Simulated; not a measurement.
Results of a calculation; reference values are marked as such.
How relativity changes the ionisation of the thorium ion Th3+ ([Rn] 5f1) to Th4+ ([Rn]). Spin-unpolarised spherical Kohn-Sham, PBE, point nucleus unless stated (finite: rms radius 5.7848 fm), a radial shooting solver on a logarithmic mesh with Libxc functionals. A level marked "c x" has the speed of light scaled by that factor and shares open shells by 2j + 1; other Dirac levels either fill j = l - 1/2 first or share by 2j + 1.

level,E(Th3+) (hartree),E(Th4+) (hartree),IE (eV),HOMO,<r> HOMO (bohr)
non-rel.,-24362.4901,-24361.1932,35.291,5f,1.404
scalar-rel.,-26446.2995,-26445.2233,29.287,5f,1.579
"scalar-rel., finite nucleus",-26432.1514,-26431.0748,29.295,5f,1.578
"Dirac, 2j+1 shares",-26535.2041,-26534.1372,29.032,5f7/2,1.604
"Dirac, low j first",-26535.2174,-26534.1372,29.393,5f5/2,1.569
"Dirac, 2j+1 shares, finite nucleus",-26520.7995,-26519.7322,29.041,5f7/2,1.603
"Dirac, c x 1.5",-25196.5391,-25195.3445,32.507,5f7/2,1.479
"Dirac, c x 5",-24431.2955,-24430.0077,35.041,5f7/2,1.410

NIST Atomic Spectra Database: 28.65 eV (measured). The relativistic part of the total energy of Th3+ is -2158 hartree (Dirac, 2j+1 shares, finite nucleus), 8.9 % of the non-relativistic value. Spin polarisation and multiplet splitting of open shells are left out at every level.

Beside tabulated values, note that relativity, absent from the non-relativistic runs, is large for the heavy elements, and spin-unpolarised runs miss the spin-polarisation part of the exchange energy of open shells, and scalar-relativistic runs lack spin-orbit coupling.

Timing: 16 timed runs behind this needed 0.11 to 0.19 s of wall time each (median 0.16 s), on one thread (processor not recorded).
